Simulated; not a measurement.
Zr2+, 38 electrons, occupied as [Kr] 4d2 (the NIST ground configuration). All-electron calculation, Dirac Kohn-Sham, PBE, spin-unpolarised, spherical densities, finite nucleus; open shells fill j = l - 1/2 first; Fermi nuclear charge, rms radius 4.2694 fm. Program: a radial shooting solver on a logarithmic mesh with Libxc functionals.

Unscreened Slater integrals over Kohn-Sham orbitals (hartree). Large and small components are both included. Empty in this configuration: 4d5/2.

| integral | value |
|---|---|
| F0(4d3/2,4d3/2) | 0.45348 |
| F2(4d3/2,4d3/2) | 0.22586 |
| F0(4d3/2,4p3/2) | 0.52798 |
| F2(4d3/2,4p3/2) | 0.25014 |
| G1(4d3/2,4p3/2) | 0.30538 |
| G3(4d3/2,4p3/2) | 0.18492 |
| F0(4d3/2,4p1/2) | 0.53155 |
| G1(4d3/2,4p1/2) | 0.30104 |
| F0(4d3/2,4s1/2) | 0.54710 |
| G2(4d3/2,4s1/2) | 0.20945 |
| F0(4d3/2,4d5/2) | 0.45172 |
| F2(4d3/2,4d5/2) | 0.22499 |
| G2(4d3/2,4d5/2) | 0.22494 |
| G4(4d3/2,4d5/2) | 0.14578 |
| F0(4p3/2,4p3/2) | 0.65583 |
| F2(4p3/2,4p3/2) | 0.34493 |
| F0(4p3/2,4p1/2) | 0.66300 |
| G2(4p3/2,4p1/2) | 0.34816 |
| F0(4p3/2,4s1/2) | 0.69443 |
| G1(4p3/2,4s1/2) | 0.46757 |
| F0(4p3/2,4d5/2) | 0.52516 |
| F2(4p3/2,4d5/2) | 0.24790 |
| G1(4p3/2,4d5/2) | 0.30166 |
| G3(4p3/2,4d5/2) | 0.18265 |
| F0(4p1/2,4p1/2) | 0.67048 |
| F0(4p1/2,4s1/2) | 0.70322 |
| G1(4p1/2,4s1/2) | 0.47771 |
| F0(4p1/2,4d5/2) | 0.52866 |
| G3(4p1/2,4d5/2) | 0.17985 |
| F0(4s1/2,4s1/2) | 0.74181 |
| F0(4s1/2,4d5/2) | 0.54392 |
| G2(4s1/2,4d5/2) | 0.20607 |
| F0(4d5/2,4d5/2) | 0.44999 |
| F2(4d5/2,4d5/2) | 0.22415 |
| F4(4d5/2,4d5/2) | 0.14526 |

Run time: the calculation behind this took 0.14 s of wall time on one thread (processor not recorded).
